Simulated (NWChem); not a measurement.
```tsv
	SMILES	formula	geometry optimised at
A	C[O][AlH][Br]	CH4AlBrO	PBE0/def2-SVP
B	O[Si@@H]([SiH3])Cl	Si2H5OCl	PBE-D3(BJ)/def2-SVP
C	OCB1OCO1	C2H5BO3	PBE0/def2-SVP
D	CB(N)Cl	CH5BClN	B3LYP/6-31G* (spherical d)
```

Question: Rank by dipole moment, lowest first, as NWChem gives it at PBE0/cc-pVTZ. Flexible species stand in one conformer each, which need not be the lowest.

Answer: A (1.08 D), B (1.46 D), C (1.97 D), D (2.72 D)
